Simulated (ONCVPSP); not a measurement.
## Cutoff test, Cf, ONCV

ONCVPSP 4.0.1 input, shortened (lines: element, Z, core and valence counts, functional; n l f; lmax; l rc ep ncon nbas qcut; lloc lpopt rc5 dvloc0; l nproj debl; icmod fcfact rcfact), PBEsol, fully relativistic:

```
  Cf 98.00   15    3  -116133      upf
    1    0    2.00
    2    0    2.00
    2    1    6.00
    3    0    2.00
    3    1    6.00
    3    2   10.00
    4    0    2.00
    4    1    6.00
    4    2   10.00
    4    3   14.00
    5    0    2.00
    5    1    6.00
    5    2   10.00
    6    0    2.00
    6    1    6.00
    5    3   10.00
    7    0    1.75
    7    1    0.25
    3
    0    3.60    0.00    3    7    1.70
    1    4.00    0.00    4    8    1.90
    2    3.35    0.06    3    7    2.40
    3    1.15    0.00    4    7    9.30
    4    5    0.85    6.00
    0    2    1.40
    1    2    2.50
    2    2    1.90
    3    2    1.60
    0    0.00    0.00
```

Open shells are filled in proportion to 2j + 1.

In the d channel the program set the typed energies aside and used -0.036, 1.864 Ha (j = l + 1/2; the other j can differ).

For each optimised wave give the share of its norm inside rc, the residual kinetic energy above qcut (Ha) and the cutoffs (Ha) for errors of 10, 1, 0.1 and 0.01 mHa per electron.

| wave | norm inside rc | residual KE | 10 mHa | 1 mHa | 0.1 mHa | 0.01 mHa |
| --- | --- | --- | --- | --- | --- | --- |
| 7s | 0.475 | 1.3e-03 | 0.6 | 1.8 | 9.5 | 18.0 |
| s projector 2 | 0.242 | 1.6e-01 | 6.2 | 13.9 | 21.3 | 45.6 |
| 7p j=3/2 | 0.132 | 2.5e-05 | 0.2 | 0.7 | 1.5 | 6.8 |
| p projector 2 j=3/2 | 0.187 | 4.1e-01 | 6.0 | 15.4 | 17.5 | 22.5 |
| 7p j=1/2 | 0.278 | 2.3e-04 | 0.3 | 1.2 | 3.1 | 11.0 |
| p projector 2 j=1/2 | 0.192 | 5.4e-01 | 5.7 | 15.4 | 17.7 | 23.2 |
| d projector 1 j=5/2 | 0.473 | 6.4e-03 | 2.6 | 9.3 | 19.3 | 39.4 |
| d projector 2 j=5/2 | 0.226 | 3.6e-01 | 4.9 | 18.4 | 25.4 | 47.5 |
| d projector 1 j=3/2 | 0.567 | 1.0e-02 | 2.9 | 13.5 | 22.8 | 48.0 |
| d projector 2 j=3/2 | 0.230 | 4.1e-01 | 5.6 | 19.2 | 28.4 | 52.6 |
| 5f j=7/2 | 0.547 | 4.0e-02 | 76.8 | 143.9 | 166.1 | 252.5 |
| f projector 2 j=7/2 | 0.104 | 1.5e-02 | 45.0 | 78.2 | 184.6 | 216.5 |
| 5f j=5/2 | 0.578 | 4.8e-02 | 82.1 | 145.8 | 168.8 | 257.7 |
| f projector 2 j=5/2 | 0.101 | 1.7e-02 | 45.5 | 79.7 | 186.1 | 217.8 |

The occupied waves need 146 Ha and 169 Ha for 1 and 0.1 mHa. Note: ghosts flagged at negative energy: s at -503.3 eV, s at -83.6 eV, p3/2 at -344.7 eV, p3/2 at -1.98 eV, d5/2 at -87.5 eV and 3 more; GHOST(+) flagged for p1/2 at 14.5 eV, s at 54.9 eV. A true bound ghost makes a file unfit for plane-wave use. 4 of 4 tests not solved or not reliable.

The ONCVPSP run behind this took 11 s of wall time on one thread (processor not recorded).
